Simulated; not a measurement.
`CO[SiH](F)S` + NH₃ → `CO[SiH](N)F` + H₂S  (ligand exchange at the Si–S bond)

Calculated with an electronic-structure code (gas phase, PBE0-D4/def2-TZVP geometries, no zero-point term in ΔE). CCSD(T)/CBS is the MP2 limit (def2-TZVPP, def2-QZVPP) plus CCSD(T) − MP2 in def2-TZVPP, frozen cores. This one scheme is used for every species. Functionals use def2-TZVPP. B3LYP here is the variant with VWN-RPA as its local correlation; programs differ in this. Each species was taken in one conformer, which may not be the lowest.

```
             level  ΔE (kJ/mol)  difference from CCSD(T)/CBS
       LDA (SPW92)        -11.0                         -0.7
            PBE-D4         -1.3                          9.0
            B2PLYP        -13.0                         -2.7
              BLYP        -11.0                         -0.7
            r2SCAN         -8.2                          2.1
              PBE0         -6.5                          3.8
             B3LYP        -14.1                         -3.8
     HF/def2-TZVPP        -23.0                        -12.7
SCS-MP2/def2-QZVPP        -12.3                         -2.0
    CCSD/CBS(def2)        -13.2                         -2.9
       CCSD(T)/CBS        -10.3                            0
```

Largest T1 diagnostic among the species: 0.012.

From BLYP to BHLYP (50 % exact exchange), in def2-TZVPP and without D4, ΔE moves by −7.9 kJ/mol. In def2-TZVPP, CCSD(T) changes the Hartree–Fock value by +10.6 kJ/mol (the triples alone add +2.9 kJ/mol) and MP2 changes it by +13.2 kJ/mol. Leaving LDA and LC-ωPBE aside and taking each functional with its dispersion term where it has one, the values, not all of them listed here, spread over 17.1 kJ/mol, from CAM-B3LYP-D4 to revPBE-D4. LDA lies −8.4 kJ/mol from PBE without D4.

CCSD(T)/CBS has its own doubt, a few kJ/mol and more with outer-core shells, so smaller differences from it don't rank the levels.

Wall-clock times of runs on species here (3 to 11 atoms): LC-wPBE/def2-TZVPP single point, 0.75 s on 2 threads; revPBE-D4/def2-TZVPP single point (4 runs), 0.15 to 2.4 s each on 2 to 4 threads; PBE0-D4/def2-TZVP relaxation (4 runs), 0.6 to 60 s each on 2 to 4 threads; PBE0-D4/def2-TZVP vibrational analysis (4 runs), 2.9 s to 2.4 min each on 2 to 4 threads. They ran on AMD EPYC 7R13 or Intel Xeon at 2.8 GHz (where recorded). Some hosts were shared with other jobs. The program was a development build.
